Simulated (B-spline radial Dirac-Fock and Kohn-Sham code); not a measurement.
**Ionisation of each subshell: Pu¹⁸⁺**

System: plutonium as Pu¹⁸⁺, [Xe] 4f14 5d8; nuclear rms radius 5.8948 fm (A = 244).

Level of theory: Dirac-Fock ΔSCF + Breit + QED; a B-spline atomic structure program. Correlation and solid-state effects are left out. Energies are counted from the vacuum level. Not every subshell is listed.

All terms are in eV, carry their sign (relaxation lowers the binding energy) and add up to the binding energy; ⟨r⟩ is the mean radius of the orbital in the initial state.

| subshell | −ε (Koopmans) | relaxation | Breit | QED | binding energy | ⟨r⟩ (bohr) |
| --- | --- | --- | --- | --- | --- | --- |
| K (1s) | 123054.9 | -97.54 | -517.38 | -276.70 | 122163.3 | 0.013 |
| L1 (2s) | 23660.3 | -54.94 | -64.99 | -46.42 | 23493.9 | 0.055 |
| L2 (2p1/2) | 22819.9 | -60.90 | -107.54 | -4.11 | 22647.3 | 0.044 |
| L3 (2p3/2) | 18553.9 | -54.42 | -56.51 | -6.17 | 18436.8 | 0.055 |
| M1 (3s) | 6370.8 | -27.72 | -13.04 | -10.92 | 6319.1 | 0.142 |
| M2 (3p1/2) | 5988.8 | -29.34 | -21.93 | -1.30 | 5936.2 | 0.134 |
| M3 (3p3/2) | 4990.0 | -25.85 | -10.78 | -1.68 | 4951.7 | 0.152 |
| N1 (4s) | 1953.3 | -9.41 | -3.11 | -2.94 | 1937.9 | 0.308 |
| N2 (4p1/2) | 1778.8 | -9.59 | -5.30 | -0.29 | 1763.6 | 0.307 |
| N3 (4p3/2) | 1511.3 | -7.92 | -2.27 | -0.40 | 1500.7 | 0.342 |
| N6 (4f5/2) | 817.1 | -8.64 | -0.15 | 0.20 | 808.5 | 0.335 |
| N7 (4f7/2) | 804.1 | -8.38 | 0.20 | 0.15 | 796.1 | 0.340 |
| O1 (5s) | 712.4 | -1.63 | -0.81 | -0.78 | 709.2 | 0.632 |
| O2 (5p1/2) | 639.0 | -1.56 | -1.30 | -0.06 | 636.0 | 0.651 |
| O3 (5p3/2) | 569.7 | -1.19 | -0.53 | -0.09 | 567.9 | 0.715 |
| O4,5 (5d) | 451.0 | -0.96 | -0.22 | 0.04 | 449.9 | 0.787 |

For the deepest level, K (1s), the Breit terms make up -0.424 % of the binding energy, QED -0.226 % and orbital relaxation -0.080 %.

Spin-orbit splittings: 2p 4210.5 eV, 3p 984.5 eV, 4p 262.9 eV, 4f 12.39 eV, 5p 68.14 eV.

Going to the tabulated ground configuration of the next ion removes an electron from O4,5 (5d), computed at 449.9 eV. NIST lists 444 ± 3 eV as the ionisation energy of this species (theoretical), -5.86 eV from the computed value. Where a p, d or f shell is open in either ion the computed value averages over both j values and all terms, while the table refers to the lowest levels; that difference holds spin-orbit splitting (largest in heavy or highly charged ions), term energies where several electrons share open shells, and correlation, and it can reach 10 % or more.
